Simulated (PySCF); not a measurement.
## How methods differ on the ionisation energy of Pu⁹¹⁺

Pu⁹¹⁺ [He] 2s1 (2S) → Pu⁹²⁺ 1s2 (1S), as a difference of total energies. Calculation: PySCF 2.14, in an even-tempered Gaussian basis (18 s from 84 bohr⁻², ratio 2.2; 8 p from 130 bohr⁻², ratio 2.4; 5 d from 380 bohr⁻², ratio 2.4; 5 f from 570 bohr⁻², ratio 2.4; 4 g from 860 bohr⁻², ratio 2.4); scalar relativity by spin-free X2C-1e. Correlated levels: nothing frozen; virtual orbitals above 40 to 60 times the deepest correlated orbital energy dropped. The calculations carry no spin-orbit coupling.

| method | ionisation energy (eV) | difference from reference (eV) |
| --- | --- | --- |
| UHF | 34688.8 | +63.0 |
| LDA | 34668.3 | +42.5 |
| PBE | 34702.8 | +77.0 |
| PBE0 | 34699.3 | +73.5 |
| r2SCAN | 34685.2 | +59.4 |
| r2SCANh | 34685.6 | +59.8 |
| M06-L | 34678.2 | +52.4 |
| MP2 (all electrons) | 34689.1 | +63.3 |
| SCS-MP2 (all electrons) | 34689.1 | +63.3 |

Reference: 34625.8 ± 0.7 eV (theoretical estimate listed by NIST; NIST Atomic Spectra Database, ionization energies).

For this ion Breit and QED terms and the two-electron picture change, all absent here, outweigh the differences among the correlated methods.
